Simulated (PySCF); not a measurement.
## Electron correlation in Lu²⁺ (lutetium, charge +2)

[Xe] 4f14 6s1, 2S determinant. Computed with PySCF 2.14 in ANO-RCC-VTZP (8s7p5d3f2g1h, 104 functions), with scalar relativity by spin-free X2C-1e. Frozen: [Ar] 3d10; 41 electrons correlated.

| level | correlation energy (mhartree) |
| --- | --- |
| CCSD | -1610.0 |
| (T) | -41.05 |
| CCSD(T) | -1651.0 |

Diagnostics: T1 = 0.011, D1 = 0.0316, largest double amplitude 0.020.

Cost of the coupled-cluster step: 770 s of wall time on 1 thread of Neoverse-V2 (shared host), for 41 correlated electrons.

Iterations:

```
CC2 = 0
CCSD nocc = (np.int64(21), np.int64(20)), nmo = (90, 90)
frozen orbitals [[0, 1, 2, 3, 4, 5, 6, 7, 8, 9, 10, 11, 12, 13], [0, 1, 2, 3, 4, 5, 6, 7, 8, 9, 10, 11, 12, 13]]
max_cycle = 100
direct = 0
conv_tol = 1e-08
conv_tol_normt = 1e-06
diis_space = 8
diis_start_cycle = 0
Init t2, MP2 energy = -1.91663686789434
Init E_corr(UCCSD) = -1.91663686789434
cycle = 1  E_corr(UCCSD) = -1.47610267642113  dE = 0.440534191  norm(t1,t2) = 0.18895
cycle = 2  E_corr(UCCSD) = -1.67094890576866  dE = -0.194846229  norm(t1,t2) = 0.11385
cycle = 3  E_corr(UCCSD) = -1.61616725345451  dE = 0.0547816523  norm(t1,t2) = 0.0850459
cycle = 4  E_corr(UCCSD) = -1.6090771804248  dE = 0.00709007303  norm(t1,t2) = 0.00578292
cycle = 5  E_corr(UCCSD) = -1.6097583820638  dE = -0.000681201639  norm(t1,t2) = 0.00126234
cycle = 6  E_corr(UCCSD) = -1.60995975241915  dE = -0.000201370355  norm(t1,t2) = 0.000265561
cycle = 7  E_corr(UCCSD) = -1.60996361183046  dE = -3.85941131e-06  norm(t1,t2) = 3.91361e-05
cycle = 8  E_corr(UCCSD) = -1.60995580332257  dE = 7.80850789e-06  norm(t1,t2) = 1.3164e-05
cycle = 9  E_corr(UCCSD) = -1.6099556002334  dE = 2.03089164e-07  norm(t1,t2) = 4.65325e-06
cycle = 10  E_corr(UCCSD) = -1.60995629660189  dE = -6.96368483e-07  norm(t1,t2) = 1.48959e-06
cycle = 11  E_corr(UCCSD) = -1.60995649235883  dE = -1.95756949e-07  norm(t1,t2) = 2.50986e-07
cycle = 12  E_corr(UCCSD) = -1.60995649143311  dE = 9.25728383e-10  norm(t1,t2) = 7.99596e-08
UCCSD converged
E(UCCSD) = -14558.80204429918  E_corr = -1.609956491433107
UCCSD(T) correction = -0.0410495052916148
```
